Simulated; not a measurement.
**One elementary step**

Start structure (C$_{3}$H$_{11}$Cl$_{3}$OSiSn, closed shell), relaxed at PBE0-D4/def2-TZVP:

```xyz
20
angstrom
Si -1.1057 1.2930 -1.7881
H 0.3013 0.7255 -1.6819
Cl -0.3774 3.2316 -1.9980
Cl -3.1713 1.9237 -1.5310
Cl -1.4966 0.1757 -3.5004
Sn 0.4248 -0.4364 0.5661
O -1.2797 0.5634 -0.1797
C 1.8730 1.1009 0.7653
C -0.4717 -1.0233 2.4126
C 0.7162 -2.0379 -0.7943
H -2.1471 0.6758 0.2337
H 2.5768 1.0561 -0.0641
H 1.3560 2.0604 0.7343
H 2.4037 1.0038 1.7130
H -0.7802 -0.1452 2.9807
H -1.3385 -1.6587 2.2285
H 0.2498 -1.5854 3.0081
H 0.9343 -2.9604 -0.2555
H -0.1992 -2.1620 -1.3736
H 1.5315 -1.8007 -1.4758
```

The step: C₃H₁₀OSn ([CH3][Sn]([CH3])([CH3])[OH]) + SiHCl₃ ([Cl][SiH]([Cl])[Cl]) → SiHCl₃O ([OH][Si]([Cl])([Cl])[Cl]) + C₃H₁₀Sn ([CH3][SnH]([CH3])[CH3]); bonds formed: H2–Sn6; dative contacts that become bonds: Si1–O7; bonds broken: Si1–H2, Sn6–O7. Computed with an electronic-structure code (basis: def2-TZVPP and def2-QZVPP); correlated methods freeze the cores. Filled d shells of the heavier atoms are correlated. Core potentials replace the inner electrons of the atoms past krypton. The def2 sets are not built for correlating such inner shells, so the correlated values are less sure here. Extrapolation: Hartree–Fock as exp(−7.88 √X), correlation as X^−2.97. Energies below are by CCSD(T) at an estimated basis limit (MP2 extrapolated from triple and quadruple zeta, plus CCSD(T) − MP2 in triple zeta).

Q: What are the electronic barrier and the energy of the step, from the start structure to the end structure? (Judge from chemistry; the value comes from the calculation.)

A: By the calculation: Barrier 0.119 eV; step energy -0.740 eV (downhill); reverse barrier, their difference, 0.859 eV. Barrier and step energy count from the start structure, the reverse barrier from the end structure.

The saddle point: One imaginary mode of 100i cm⁻¹.
| pair | start (Å) | saddle (Å) | end (Å) |
| --- | --- | --- | --- |
| Si1–O7 | 1.77 | 1.71 | 1.61 |
| H2–Sn6 | 2.53 | 2.00 | 1.71 |
| Si1–H2 | 1.52 | 1.62 | 4.05 |
| Sn6–O7 | 2.11 | 2.32 | 3.95 |

Zero-point energy (harmonic, PBE0-D4): ZPE is 3.758 eV at the start and 3.742 eV at the saddle, so the barrier goes from 0.119 to 0.103 eV.

The T1 diagnostic stays at or below 0.011.

Ligand swaps between two centres remove the fluorinated layer in thermal atomic layer etching, and scramble precursors in the gas phase.

Labels in which every atom is bracketed show which atoms are joined, not bond orders.

For scale, one of the runs: CCSD(T)/def2-TZVPP, 496 basis functions, launched by `dft run in.yaml --threads 11 --pin off --events-out ev --progress --plain --max-ram 174080MiB --backend cuda --devices 0, --max-vram 75GiB`. The run took 42 s on 11 CPU threads of an AMD EPYC 7R13 and one NVIDIA H100 (shared host), with 1.4 GiB of host memory at its peak.
